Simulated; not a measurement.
Input (PBE0/def2-TZVP):

Input:
```yaml
crystal:
  periodic: [false, false, false]
  atoms:
    - {symbol: W, position_ang: [-0.00000000, -0.00000000, -0.41228365]}
    - {symbol: O, position_ang: [0.00000000, 0.00000000, 2.67972583]}
    - {symbol: C, position_ang: [0.00000000, 0.00000000, 1.51186396]}
basis:
  gaussian:
    orbitals: def2-TZVP
hamiltonian:
  xc: {name: PBE0}
magnetization: {spin_polarized: true, initial_magnetization: 4}
relax: {f_tol: 0.003, max_steps: 100}
```

Output:

```
Functional definition: PBE0
integrals: 0.03 GiB planned
731 factors; their error is unknown
mean field: 0.35 GiB planned
mean field evaluation 1: about -4895.4947 eV, gradient 4.1e1 eV
mean field evaluation 2: about -4730.7659 eV, gradient 1.8e2 eV
mean field evaluation 4: about -4902.3170 eV, gradient 1.8e1 eV
mean field evaluation 8: about -4903.5484 eV, gradient 3.3e-1 eV
mean field evaluation 16: about -4903.5777 eV, gradient 2.0e-3 eV
mean field evaluation 32: about -4903.1111 eV, gradient 5.4e0 eV
mean field -4903.57771712 eV, -180.2031573399 hartree, gradient 8.4e-6 eV, S^2 6.104051; 2 other end points of the search recorded, 0 dependent functions left out
the calculation of the forces begins
reference -4903.57774511 eV, -180.2031583683 hartree; 16, 12 occupied and 86, 90 virtual orbitals, 731 factors
relax step   1: F+E_penalty+E_count = -4903.57771712 eV  Δ(F+E_penalty+E_count) = +0.000e0 eV  max|allowed force component| = 3.185e-1 eV/Å  Δτ_max = 0.0000 Å  (73 SCF iters, accepted)
these checks for a lower state are left out or cut short: starts, cluster_reference, orbital_swaps, neighbouring_geometries, increment
integrals: 0.03 GiB planned
731 factors; their error is unknown
mean field: 0.35 GiB planned
mean field -4903.58006217 eV, -180.2032435186 hartree, gradient 2.5e-5 eV, S^2 6.098499; 0 other end points of the search recorded, 0 dependent functions left out
the calculation of the forces begins
reference -4903.58009016 eV, -180.2032445476 hartree; 16, 12 occupied and 86, 90 virtual orbitals, 731 factors
relax step   2: F+E_penalty+E_count = -4903.58006217 eV  Δ(F+E_penalty+E_count) = -2.345e-3 eV  max|allowed force component| = 6.601e-2 eV/Å  Δτ_max = 0.0085 Å  (50 SCF iters, accepted)
these checks for a lower state are left out or cut short: starts, cluster_reference, orbital_swaps, neighbouring_geometries, increment
integrals: 0.03 GiB planned
731 factors; their error is unknown
mean field: 0.35 GiB planned
mean field -4903.58009600 eV, -180.2032447620 hartree, gradient 1.4e-5 eV, S^2 6.097998; 0 other end points of the search recorded, 0 dependent functions left out
the calculation of the forces begins
reference -4903.58012400 eV, -180.2032457910 hartree; 16, 12 occupied and 86, 90 virtual orbitals, 731 factors
relax step   3: F+E_penalty+E_count = -4903.58009600 eV  Δ(F+E_penalty+E_count) = -3.383e-5 eV  max|allowed force component| = 1.794e-2 eV/Å  Δτ_max = 0.0009 Å  (49 SCF iters, accepted)
these checks for a lower state are left out or cut short: starts, cluster_reference, orbital_swaps, neighbouring_geometries, increment
integrals: 0.03 GiB planned
731 factors; their error is unknown
mean field: 0.35 GiB planned
mean field -4903.58009749 eV, -180.2032448170 hartree, gradient 2.7e-5 eV, S^2 6.097985; 0 other end points of the search recorded, 0 dependent functions left out
the calculation of the forces begins
reference -4903.58012550 eV, -180.2032458460 hartree; 16, 12 occupied and 86, 90 virtual orbitals, 731 factors
relax step   4: F+E_penalty+E_count = -4903.58009749 eV  Δ(F+E_penalty+E_count) = -1.496e-6 eV  max|allowed force component| = 9.355e-4 eV/Å  Δτ_max = 0.0001 Å  (34 SCF iters, accepted)
integrals: 0.03 GiB planned
731 factors; their error is unknown
mean field: 0.35 GiB planned
mean field evaluation 64: about -4901.2832 eV, gradient 2.2e1 eV
mean field evaluation 96: about -4903.5584 eV, gradient 9.6e-1 eV
mean field -4903.58009749 eV, -180.2032448170 hartree, gradient 2.7e-5 eV, S^2 6.097985; 4 other end points of the search recorded, 0 dependent functions left out
the calculation of the forces begins
reference -4903.58012550 eV, -180.2032458460 hartree; 16, 12 occupied and 86, 90 virtual orbitals, 731 factors
Total energy: -4903.58012550 eV, -180.2032458460 hartree
Atom 0 at    -0.000000     0.000000    -0.402860 Å, force     0.000000    -0.000000    -0.000169 eV/Å
Atom 1 at    -0.000000     0.000000     2.674031 Å, force    -0.000000    -0.000000     0.000936 eV/Å
Atom 2 at     0.000000    -0.000000     1.508135 Å, force     0.000000     0.000000    -0.000767 eV/Å
Dipole moment:    -0.000000     0.000000    -0.866275 e Å
```

The spin state was set by rule; other spins were not relaxed.
